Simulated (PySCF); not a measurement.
The calculation used core-valence-separated Tamm–Dancoff BHandHLYP/aug-pcX-1 (pcseg-1 on H) in PySCF, non-relativistic, gas phase, PBE0-D3(BJ)/def2-SVP geometry. No empirical shift is added; at this level the pattern usually sits a few eV under experiment.

Main lines of an unknown, eV (oscillator strength): C K: 283.7 (0.110), 284.3 (0.056), 284.4 (0.071), 285.8 (0.015), 286.6 (0.026); O K: 532.2 (0.020), 532.8 (0.033), 533.6 (0.032), 534.2 (0.003), 534.9 (0.004). Listed: the first five lines at most of each edge with a tenth or more of its strongest line's intensity; roots within 0.03 eV on the same or equivalent atoms are summed. Only the lowest roots were sought, and the top ones are left out.

Question: Which candidate gives them?
A. `C=CC(=C)C(=O)O`
B. `O=C1C=C[C@@H](O1)C`
C. `OCc1ccoc1`
D. `C=C=CC(=O)OC`

Answer: C. 

- `OCc1ccoc1`: C K: 283.7 (0.110), 284.3 (0.056), 284.4 (0.071), 285.8 (0.015), 286.6 (0.026); O K: 532.2 (0.020), 532.8 (0.033), 533.6 (0.032), 534.2 (0.003), 534.9 (0.004). First C line listed at 283.7 eV, hole on the substituted aromatic carbon and aromatic CH carbon; first O line listed at 532.2 eV, hole on the alcohol oxygen.
- `C=C=CC(=O)OC`: C K: 282.6 (0.068), 283.1 (0.039), 283.1 (0.058), 283.4 (0.065), 285.2 (0.079); O K: 529.2 (0.041), 532.6 (0.018), 534.3 (0.005), 534.7 (0.020), 534.9 (0.006). First C line listed at 282.6 eV, hole on the central carbon of cumulated double bonds; first O line listed at 529.2 eV, hole on the ester carbonyl oxygen (1s→π*).
- `C=CC(=C)C(=O)O`: C K: 281.8 (0.061), 282.1 (0.059), 282.7 (0.035), 282.9 (0.059), 285.0 (0.076); O K: 529.1 (0.042), 532.6 (0.013), 533.3 (0.024), 535.1 (0.008). First C line listed at 281.8 eV, hole on the terminal =CH2 carbon (1s→π*); first O line listed at 529.1 eV, hole on the acid carbonyl oxygen (1s→π*).
- `C[C@H]1C=CC(=O)O1`: C K: 282.3 (0.065), 282.6 (0.049), 285.2 (0.077), 285.7 (0.019), 286.4 (0.028); O K: 529.2 (0.042), 532.5 (0.013), 534.8 (0.022), 535.0 (0.014). First C line listed at 282.3 eV, hole on the alkene CH carbon (1s→π*); first O line listed at 529.2 eV, hole on the ester carbonyl oxygen (1s→π*).

One conformer each; other structures than these candidates weren't tested.

Conformer computed: `[OH:1][CH2:2][c:3]1[cH:4][cH:5][o:6][cH:7]1`: O1–C2–C3–C4 -81°, H–O1–C2–C3 50°.

Cost: 4 timed runs behind this (inputs of 13 atoms) needed 27 to 78 s of wall time each, on one thread of Arm Neoverse V1 (where recorded). Some hosts were shared with other jobs.
